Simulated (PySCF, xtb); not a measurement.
Ga(H)(OH)2(OH2) (GaH5O3), SMILES O.[OH][GaH][OH] (of its parts, which are bonded in the computed structure), neutral, multiplicity 1.

GFN2-xTB run with xtb at its own geometry gives an orbital gap of 6.95 eV and a dipole moment of 1.59 D.

Geometry: PBE0-D3(BJ)/def2-SVP. The structure was generated by enumeration; whether it is a known compound was not checked. The values are those of a single conformer.

Question: What does B3LYP/def2-TZVP (PySCF) give? (The exact figures need the calculation; the answer reports its results.)

Answer: gap 7.89 eV (levels -7.97 and -0.08 eV), dipole 0.97 D.
